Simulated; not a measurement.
## Nudged elastic band run: CH₈BNOSi

Input file:

```yaml
crystal:
  periodic: [false, false, false]
  atoms:
    - { symbol: B, position_ang: [-0.660774, 2.145711, 0.676191] }
    - { symbol: Si, position_ang: [-0.939062, 0.3856, -0.253936] }
    - { symbol: C, position_ang: [0.547878, -0.80813, 0.067215] }
    - { symbol: "N", position_ang: [0.494188, -1.964567, -0.786219] }
    - { symbol: O, position_ang: [1.728068, -0.064954, -0.294925] }
    - { symbol: H, position_ang: [0.414087, 2.467753, 1.157019] }
    - { symbol: H, position_ang: [-1.560929, 2.960196, 0.766322] }
    - { symbol: H, position_ang: [-0.962669, 0.680676, -1.735724] }
    - { symbol: H, position_ang: [-2.279998, -0.232666, 0.096237] }
    - { symbol: H, position_ang: [0.60828, -1.047916, 1.167515] }
    - { symbol: H, position_ang: [1.138026, -2.701966, -0.471739] }
    - { symbol: H, position_ang: [-0.447866, -2.364669, -0.837306] }
    - { symbol: H, position_ang: [1.941169, 0.510133, 0.464051] }
basis:
  gaussian: { orbitals: def2-SVP }
hamiltonian:
  xc: pbe
  dispersion: d4
neb:
  order_check: false
  images: 9
  f_tol: 0.05
  max_iterations: 60
  final_atoms:
    - { symbol: B, position_ang: [-0.46911768, 0.69328035, 1.16810243] }
    - { symbol: Si, position_ang: [-1.18187399, 0.59872087, -0.85918042] }
    - { symbol: C, position_ang: [-0.73413387, -0.61485273, 0.42721611] }
    - { symbol: "N", position_ang: [-0.0822486, -1.77323919, 0.40298673] }
    - { symbol: O, position_ang: [2.13183504, 0.14370817, -0.69073797] }
    - { symbol: H, position_ang: [0.58138689, 0.94214493, 1.74985839] }
    - { symbol: H, position_ang: [-1.43912932, 1.40686679, 1.39071157] }
    - { symbol: H, position_ang: [-0.64946038, 0.36526531, -2.25171528] }
    - { symbol: H, position_ang: [-2.57877907, 1.13217396, -0.87991351] }
    - { symbol: H, position_ang: [2.18065771, 0.9260494, -1.27037022] }
    - { symbol: H, position_ang: [0.59832507, -2.00563511, 1.13451943] }
    - { symbol: H, position_ang: [-0.06939575, -2.37150434, -0.42656516] }
    - { symbol: H, position_ang: [1.73233196, 0.52222259, 0.11978889] }
  initial_path:
    images:
      - { positions_ang: [[-0.660774, 2.145711, 0.676191], [-0.939062, 0.3856, -0.253936], [0.547878, -0.80813, 0.067215], [0.494188, -1.964567, -0.786219], [1.728068, -0.064954, -0.294925], [0.414087, 2.467753, 1.157019], [-1.560929, 2.960196, 0.766322], [-0.962669, 0.680676, -1.735724], [-2.279998, -0.232666, 0.096237], [0.60828, -1.047916, 1.167515], [1.138026, -2.701966, -0.471739], [-0.447866, -2.364669, -0.837306], [1.941169, 0.510133, 0.464051]] }
      - { positions_ang: [[-0.67732853, 2.12958803, 0.68482956], [-0.9386224, 0.40692698, -0.27560951], [0.51809427, -0.78800375, 0.07130858], [0.46020761, -1.96078629, -0.75570263], [1.7181678, -0.08420593, -0.28429647], [0.34547061, 2.4206464, 1.22646241], [-1.55681756, 2.96593397, 0.72468402], [-0.92635677, 0.71465931, -1.74683847], [-2.27182003, -0.20846718, 0.06329672], [0.7880364, -1.0874185, 1.01340131], [1.11575891, -2.68024145, -0.45034798], [-0.47907611, -2.37372301, -0.72410046], [1.92468379, 0.51029241, 0.46761391]] }
      - { positions_ang: [[-0.69388305, 2.11346505, 0.69346812], [-0.9381828, 0.42825396, -0.29728302], [0.48831054, -0.7678775, 0.07540217], [0.42622723, -1.95700558, -0.72518626], [1.7082676, -0.10345786, -0.27366795], [0.27685423, 2.3735398, 1.29590582], [-1.55270612, 2.97167194, 0.68304604], [-0.89004453, 0.74864263, -1.75795295], [-2.26364207, -0.18426835, 0.03035645], [0.96779279, -1.126921, 0.85928763], [1.09349182, -2.6585169, -0.42895696], [-0.51028622, -2.38277702, -0.61089492], [1.90819859, 0.51045182, 0.47117683]] }
      - { positions_ang: [[-0.71043758, 2.09734208, 0.70210668], [-0.9377432, 0.44958094, -0.31895653], [0.4585268, -0.74775124, 0.07949575], [0.39224684, -1.95322488, -0.69466989], [1.6983674, -0.12270978, -0.26303942], [0.20823784, 2.32643321, 1.36534923], [-1.54859468, 2.97740991, 0.64140807], [-0.8537323, 0.78262594, -1.76906742], [-2.2554641, -0.16006953, -0.00258383], [1.14754919, -1.1664235, 0.70517394], [1.07122473, -2.63679235, -0.40756594], [-0.54149632, -2.39183102, -0.49768938], [1.89171338, 0.51061123, 0.47473974]] }
      - { positions_ang: [[-0.72699211, 2.0812191, 0.71074524], [-0.9373036, 0.47090792, -0.34063004], [0.42874307, -0.72762499, 0.08358933], [0.35826645, -1.94944417, -0.66415352], [1.6884672, -0.14196171, -0.25241089], [0.13962145, 2.27932661, 1.43479264], [-1.54448324, 2.98314788, 0.59977009], [-0.81742006, 0.81660926, -1.78018189], [-2.24728614, -0.13587071, -0.0355241], [1.32730559, -1.20592601, 0.55106025], [1.04895764, -2.6150678, -0.38617492], [-0.57270643, -2.40088503, -0.38448384], [1.87522817, 0.51077065, 0.47830265]] }
      - { positions_ang: [[-0.74354663, 2.06509613, 0.7193838], [-0.936864, 0.4922349, -0.36230355], [0.39895934, -0.70749874, 0.08768292], [0.32428606, -1.94566346, -0.63363715], [1.678567, -0.16121364, -0.24178236], [0.07100506, 2.23222001, 1.50423605], [-1.5403718, 2.98888584, 0.55813211], [-0.78110783, 0.85059257, -1.79129637], [-2.23910817, -0.11167188, -0.06846438], [1.50706198, -1.24542851, 0.39694656], [1.02669055, -2.59334325, -0.36478391], [-0.60391654, -2.40993904, -0.2712783], [1.85874297, 0.51093006, 0.48186557]] }
      - { positions_ang: [[-0.68866084, 1.79073297, 0.80912753], [-0.985866, 0.5135321, -0.46167892], [0.1723407, -0.68896954, 0.15558956], [0.24297913, -1.91117861, -0.42631237], [1.7692206, -0.10022928, -0.33157348], [0.17308143, 1.974205, 1.55336052], [-1.5201233, 2.67248203, 0.724648], [-0.75477834, 0.75352712, -1.88338015], [-2.30704235, 0.13709729, -0.2307542], [1.64178113, -0.81113293, 0.06348321], [0.94101746, -2.47580162, -0.06492324], [-0.49701238, -2.4022521, -0.30233567], [1.83346077, 0.51318856, 0.40945023]] }
      - { positions_ang: [[-0.63377505, 1.51636982, 0.89887126], [-1.034868, 0.53482929, -0.5610543], [-0.05427795, -0.67044033, 0.22349619], [0.1616722, -1.87669375, -0.2189876], [1.85987421, -0.03924491, -0.42136461], [0.27515779, 1.71618998, 1.60248498], [-1.4998748, 2.35607822, 0.89116389], [-0.72844885, 0.65646167, -1.97546393], [-2.37497653, 0.38586645, -0.39304403], [1.77650028, -0.37683735, -0.26998015], [0.85534436, -2.35825999, 0.23493743], [-0.39010822, -2.39456516, -0.33339304], [1.80817857, 0.51544707, 0.3370349]] }
      - { positions_ang: [[-0.57888926, 1.24200666, 0.98861498], [-1.08387, 0.55612648, -0.66042967], [-0.28089659, -0.65191113, 0.29140283], [0.08036526, -1.8422089, -0.01166282], [1.95052782, 0.02173945, -0.51115573], [0.37723416, 1.45817496, 1.65160945], [-1.47962631, 2.03967441, 1.05767979], [-0.70211936, 0.55939621, -2.06754772], [-2.44291071, 0.63463562, -0.55533386], [1.91121942, 0.05745823, -0.6034435], [0.76967126, -2.24071836, 0.5347981], [-0.28320406, -2.38687822, -0.36445042], [1.78289637, 0.51770558, 0.26461956]] }
      - { positions_ang: [[-0.52400347, 0.9676435, 1.07835871], [-1.132872, 0.57742368, -0.75980505], [-0.50751523, -0.63338193, 0.35930947], [-0.00094167, -1.80772404, 0.19566195], [2.04118143, 0.08272381, -0.60094685], [0.47931052, 1.20015995, 1.70073392], [-1.45937781, 1.7232706, 1.22419568], [-0.67578987, 0.46233076, -2.1596315], [-2.51084489, 0.88340479, -0.71762368], [2.04593857, 0.49175382, -0.93690686], [0.68399816, -2.12317674, 0.83465876], [-0.1762999, -2.37919128, -0.39550779], [1.75761416, 0.51996408, 0.19220423]] }
      - { positions_ang: [[-0.46911768, 0.69328035, 1.16810243], [-1.18187399, 0.59872087, -0.85918042], [-0.73413387, -0.61485273, 0.42721611], [-0.0822486, -1.77323919, 0.40298673], [2.13183504, 0.14370817, -0.69073797], [0.58138689, 0.94214493, 1.74985839], [-1.43912932, 1.40686679, 1.39071157], [-0.64946038, 0.36526531, -2.25171528], [-2.57877907, 1.13217396, -0.87991351], [2.18065771, 0.9260494, -1.27037022], [0.59832507, -2.00563511, 1.13451943], [-0.06939575, -2.37150434, -0.42656516], [1.73233196, 0.52222259, 0.11978889]] }
```

Command:

```bash
$ dft run input.yaml --threads 2 --pin off --max-ram 3072MiB --backend cpu --events-out ev --progress --plain --runs-dir out
```

Output, in part (warnings, iteration lines):

```
NEB end point (image 0): max|allowed force component| = 1.499e-2 eV/Å (the criterion of neb.relax_end_points is 1.000e-2)
NEB end point (image 10): max|allowed force component| = 1.528e-2 eV/Å (the criterion of neb.relax_end_points is 1.000e-2)
NEB iter   1: max|band force component| = 7.634e3 eV/Å  barrier→ = 647.1147 eV  barrier← = 647.4497 eV  Δτ_max = 0.2000 Å  (513 SCF iters)
NEB iter   2: max|band force component| = 5.180e2 eV/Å  barrier→ = 87.8518 eV  barrier← = 88.1867 eV  Δτ_max = 0.2000 Å  (323 SCF iters)
NEB iter   3: max|band force component| = 4.628e2 eV/Å  barrier→ = 71.4600 eV  barrier← = 71.7950 eV  Δτ_max = 0.2000 Å  (314 SCF iters)
NEB iter   4: max|band force component| = 2.973e2 eV/Å  barrier→ = 75.2271 eV  barrier← = 75.5621 eV  Δτ_max = 0.0990 Å  (288 SCF iters)
NEB iter   5: max|band force component| = 2.512e2 eV/Å  barrier→ = 54.2086 eV  barrier← = 54.5436 eV  Δτ_max = 0.0506 Å  (285 SCF iters)
NEB iter   6: max|band force component| = 2.505e2 eV/Å  barrier→ = 56.9122 eV  barrier← = 57.2472 eV  Δτ_max = 0.0250 Å  (281 SCF iters)
NEB iter   7: max|band force component| = 2.269e2 eV/Å  barrier→ = 50.9436 eV  barrier← = 51.2786 eV  Δτ_max = 0.0250 Å  (286 SCF iters)
NEB iter   8: max|band force component| = 1.711e2 eV/Å  barrier→ = 40.3833 eV  barrier← = 40.7183 eV  Δτ_max = 0.0503 Å  (280 SCF iters)
NEB iter   9: max|band force component| = 9.717e1 eV/Å  barrier→ = 25.0698 eV  barrier← = 25.4048 eV  Δτ_max = 0.1004 Å  (274 SCF iters)
NEB iter  10: max|band force component| = 5.664e1 eV/Å  barrier→ = 13.5893 eV  barrier← = 13.9243 eV  Δτ_max = 0.2000 Å  (289 SCF iters)
NEB iter  11: max|band force component| = 2.829e1 eV/Å  barrier→ = 5.7252 eV  barrier← = 6.0602 eV  Δτ_max = 0.2000 Å  (313 SCF iters)
NEB iter  12: max|band force component| = 1.711e1 eV/Å  barrier→ = 2.9431 eV  barrier← = 3.2781 eV  Δτ_max = 0.2000 Å  (311 SCF iters)
NEB iter  13: max|band force component| = 1.307e1 eV/Å  barrier→ = 2.8410 eV  barrier← = 3.1760 eV  Δτ_max = 0.2000 Å  (300 SCF iters)
NEB iter  14: max|band force component| = 7.234e0 eV/Å  barrier→ = 3.1648 eV  barrier← = 3.4997 eV  Δτ_max = 0.2000 Å  (310 SCF iters)
NEB iter  15: max|band force component| = 6.840e0 eV/Å  barrier→ = 3.3620 eV  barrier← = 3.6969 eV  Δτ_max = 0.1010 Å  (310 SCF iters)
NEB iter  16: max|band force component| = 5.182e0 eV/Å  barrier→ = 3.2096 eV  barrier← = 3.5446 eV  Δτ_max = 0.1027 Å  (284 SCF iters)
NEB iter  17: max|band force component| = 2.701e0 eV/Å  barrier→ = 2.7708 eV  barrier← = 3.1058 eV  Δτ_max = 0.2000 Å  (288 SCF iters)
NEB iter  18: max|band force component| = 6.921e0 eV/Å  barrier→ = 2.6603 eV  barrier← = 2.9953 eV  Δτ_max = 0.1022 Å  (297 SCF iters)
NEB iter  19: max|band force component| = 2.241e0 eV/Å  barrier→ = 2.0291 eV  barrier← = 2.3641 eV  Δτ_max = 0.2000 Å  (277 SCF iters)
NEB iter  20: max|band force component| = 3.770e0 eV/Å  barrier→ = 1.7747 eV  barrier← = 2.1097 eV  Δτ_max = 0.1020 Å  (296 SCF iters)
NEB iter  21: max|band force component| = 1.330e0 eV/Å  barrier→ = 1.5463 eV  barrier← = 1.8812 eV  Δτ_max = 0.2000 Å  (282 SCF iters)
NEB iter  22: max|band force component| = 1.255e0 eV/Å  barrier→ = 1.2971 eV  barrier← = 1.6320 eV  Δτ_max = 0.2000 Å  (308 SCF iters)
NEB iter  23: max|band force component| = 2.091e0 eV/Å  barrier→ = 0.8549 eV  barrier← = 1.1899 eV  Δτ_max = 0.1011 Å  (302 SCF iters)
NEB iter  24: max|band force component| = 1.684e0 eV/Å  barrier→ = 0.6808 eV  barrier← = 1.0158 eV  Δτ_max = 0.1028 Å  (277 SCF iters)
NEB iter  25: max|band force component| = 1.002e0 eV/Å  barrier→ = 0.8216 eV  barrier← = 1.1566 eV  Δτ_max = 0.1029 Å  (278 SCF iters)
NEB iter  26: max|band force component| = 6.314e-1 eV/Å  barrier→ = 1.0032 eV  barrier← = 1.3381 eV  Δτ_max = 0.1015 Å  (274 SCF iters)
NEB iter  27: max|band force component| = 6.818e-1 eV/Å  barrier→ = 1.1433 eV  barrier← = 1.4783 eV  Δτ_max = 0.0504 Å  (274 SCF iters)
NEB iter  28: max|band force component| = 1.108e0 eV/Å  barrier→ = 1.1939 eV  barrier← = 1.5289 eV  CI = image 4  Δτ_max = 0.0501 Å  (279 SCF iters)
NEB iter  29: max|band force component| = 1.055e0 eV/Å  barrier→ = 1.1431 eV  barrier← = 1.4781 eV  CI = image 4  Δτ_max = 0.1004 Å  (275 SCF iters)
NEB iter  30: max|band force component| = 9.310e-1 eV/Å  barrier→ = 1.0742 eV  barrier← = 1.4091 eV  CI = image 4  Δτ_max = 0.2000 Å  (277 SCF iters)
NEB iter  31: max|band force component| = 1.063e0 eV/Å  barrier→ = 1.1029 eV  barrier← = 1.4379 eV  CI = image 4  Δτ_max = 0.1005 Å  (305 SCF iters)
NEB iter  32: max|band force component| = 1.181e0 eV/Å  barrier→ = 1.2593 eV  barrier← = 1.5942 eV  CI = image 4  Δτ_max = 0.0503 Å  (278 SCF iters)
NEB iter  33: max|band force component| = 9.879e-1 eV/Å  barrier→ = 1.3194 eV  barrier← = 1.6543 eV  CI = image 4  Δτ_max = 0.1015 Å  (280 SCF iters)
NEB iter  34: max|band force component| = 9.623e-1 eV/Å  barrier→ = 1.3838 eV  barrier← = 1.7188 eV  CI = image 4  Δτ_max = 0.2000 Å  (280 SCF iters)
NEB iter  35: max|band force component| = 1.015e0 eV/Å  barrier→ = 1.3403 eV  barrier← = 1.6753 eV  CI = image 4  Δτ_max = 0.1015 Å  (278 SCF iters)
NEB iter  36: max|band force component| = 8.784e-1 eV/Å  barrier→ = 1.2867 eV  barrier← = 1.6217 eV  CI = image 4  Δτ_max = 0.1008 Å  (277 SCF iters)
NEB iter  37: max|band force component| = 5.808e-1 eV/Å  barrier→ = 1.2399 eV  barrier← = 1.5749 eV  CI = image 4  Δτ_max = 0.2000 Å  (277 SCF iters)
NEB iter  38: max|band force component| = 4.396e-1 eV/Å  barrier→ = 1.2183 eV  barrier← = 1.5532 eV  CI = image 4  Δτ_max = 0.2000 Å  (287 SCF iters)
NEB iter  39: max|band force component| = 5.853e-1 eV/Å  barrier→ = 1.2090 eV  barrier← = 1.5440 eV  CI = image 4  Δτ_max = 0.1022 Å  (283 SCF iters)
NEB iter  40: max|band force component| = 4.489e-1 eV/Å  barrier→ = 1.2043 eV  barrier← = 1.5393 eV  CI = image 4  Δτ_max = 0.1024 Å  (277 SCF iters)
NEB iter  41: max|band force component| = 3.604e-1 eV/Å  barrier→ = 1.2017 eV  barrier← = 1.5366 eV  CI = image 4  Δτ_max = 0.1019 Å  (273 SCF iters)
NEB iter  42: max|band force component| = 3.253e-1 eV/Å  barrier→ = 1.2000 eV  barrier← = 1.5350 eV  CI = image 4  Δτ_max = 0.1015 Å  (275 SCF iters)
NEB iter  43: max|band force component| = 2.843e-1 eV/Å  barrier→ = 1.1986 eV  barrier← = 1.5335 eV  CI = image 4  Δτ_max = 0.1016 Å  (276 SCF iters)
NEB iter  44: max|band force component| = 4.254e-1 eV/Å  barrier→ = 1.1971 eV  barrier← = 1.5321 eV  CI = image 4  Δτ_max = 0.0502 Å  (277 SCF iters)
NEB iter  45: max|band force component| = 2.487e-1 eV/Å  barrier→ = 1.1958 eV  barrier← = 1.5308 eV  CI = image 4  Δτ_max = 0.1009 Å  (278 SCF iters)
NEB iter  46: max|band force component| = 2.640e-1 eV/Å  barrier→ = 1.1951 eV  barrier← = 1.5300 eV  CI = image 4  Δτ_max = 0.0505 Å  (278 SCF iters)
NEB iter  47: max|band force component| = 2.539e-1 eV/Å  barrier→ = 1.1952 eV  barrier← = 1.5301 eV  CI = image 4  Δτ_max = 0.1015 Å  (280 SCF iters)
NEB iter  48: max|band force component| = 2.492e-1 eV/Å  barrier→ = 1.1951 eV  barrier← = 1.5300 eV  CI = image 4  Δτ_max = 0.2000 Å  (278 SCF iters)
NEB iter  49: max|band force component| = 2.480e-1 eV/Å  barrier→ = 1.1948 eV  barrier← = 1.5298 eV  CI = image 4  Δτ_max = 0.2000 Å  (281 SCF iters)
NEB iter  50: max|band force component| = 2.760e-1 eV/Å  barrier→ = 1.1947 eV  barrier← = 1.5296 eV  CI = image 4  Δτ_max = 0.1024 Å  (275 SCF iters)
NEB iter  51: max|band force component| = 2.333e-1 eV/Å  barrier→ = 1.1945 eV  barrier← = 1.5295 eV  CI = image 4  Δτ_max = 0.1014 Å  (279 SCF iters)
NEB iter  52: max|band force component| = 5.203e-1 eV/Å  barrier→ = 1.1944 eV  barrier← = 1.5294 eV  CI = image 4  Δτ_max = 0.0504 Å  (269 SCF iters)
NEB iter  53: max|band force component| = 1.402e-1 eV/Å  barrier→ = 1.1944 eV  barrier← = 1.5293 eV  CI = image 4  Δτ_max = 0.1013 Å  (273 SCF iters)
NEB iter  54: max|band force component| = 4.273e-1 eV/Å  barrier→ = 1.1943 eV  barrier← = 1.5293 eV  CI = image 4  Δτ_max = 0.0503 Å  (271 SCF iters)
NEB iter  55: max|band force component| = 2.298e-1 eV/Å  barrier→ = 1.1943 eV  barrier← = 1.5293 eV  CI = image 4  Δτ_max = 0.1008 Å  (276 SCF iters)
NEB iter  56: max|band force component| = 1.093e-1 eV/Å  barrier→ = 1.1943 eV  barrier← = 1.5293 eV  CI = image 4  Δτ_max = 0.2000 Å  (269 SCF iters)
NEB iter  57: max|band force component| = 2.538e-1 eV/Å  barrier→ = 1.1943 eV  barrier← = 1.5293 eV  CI = image 4  Δτ_max = 0.1011 Å  (282 SCF iters)
NEB iter  58: max|band force component| = 3.711e-1 eV/Å  barrier→ = 1.1943 eV  barrier← = 1.5293 eV  CI = image 4  Δτ_max = 0.1012 Å  (269 SCF iters)
NEB iter  59: max|band force component| = 6.132e-1 eV/Å  barrier→ = 1.1943 eV  barrier← = 1.5293 eV  CI = image 4  Δτ_max = 0.1011 Å  (268 SCF iters)
NEB iter  60: max|band force component| = 7.885e-1 eV/Å  barrier→ = 1.1943 eV  barrier← = 1.5293 eV  CI = image 4  Δτ_max = 0.1989 Å  (265 SCF iters)
Error: NEB band did not converge after 60 iterations: max|band force component| = 7.89e-1 eV/Å (threshold 5.0e-2); raise `neb.max_iterations` in a new run, which can start from the last band evaluated (`neb.initial_path`, with `crystal.atoms` and `neb.final_atoms` set to its first and last images), …
```

It did not converge within its limit. The band didn't meet its force threshold, so its energies are provisional: the largest band force was still 0.79 eV/Å, and over the last iterations the top stayed at 1.19 eV. Neighbouring images lie up to 3.0 Å apart, so the band is torn or far too coarse. Inner images lie below an end point, which means an intermediate or an end that isn't the lowest structure nearby. The orbitals stay closed-shell, which can raise the energy where a bond breaks towards radicals; this wasn't checked here.

Final band (atoms are numbered from 1 in the order of the input):

| image | path coordinate (Å) | energy (kJ/mol) | C3–O5 (Å) | C3–H10 (Å) | B1–C3 (Å) |
| --- | --- | --- | --- | --- | --- |
| 0 | 0.00 | 0.0 | 1.44 | 1.13 | 3.25 |
| 1 | 3.00 | -1.6 | 1.41 | 1.12 | 3.22 |
| 2 | 5.99 | -0.6 | 1.42 | 1.12 | 3.29 |
| 3 | 8.99 | -67.3 | 1.40 | 1.12 | 2.46 |
| 4 | 12.01 | 115.2 | 1.72 | 1.36 | 1.70 |
| 5 | 14.51 | -32.6 | 2.95 | 2.69 | 1.53 |
| 6 | 17.02 | -58.1 | 3.20 | 2.83 | 1.53 |
| 7 | 19.53 | -43.8 | 3.11 | 3.14 | 1.55 |
| 8 | 22.05 | -57.0 | 3.27 | 2.85 | 1.53 |
| 9 | 24.56 | -46.9 | 3.27 | 3.36 | 1.52 |
| 10 | 27.07 | -32.3 | 3.17 | 3.71 | 1.53 |

The run took 6.7 min on 2 threads of AMD EPYC 9R45 96-Core Processor (Zen 5), on a shared host, peak memory 0.17 GiB.
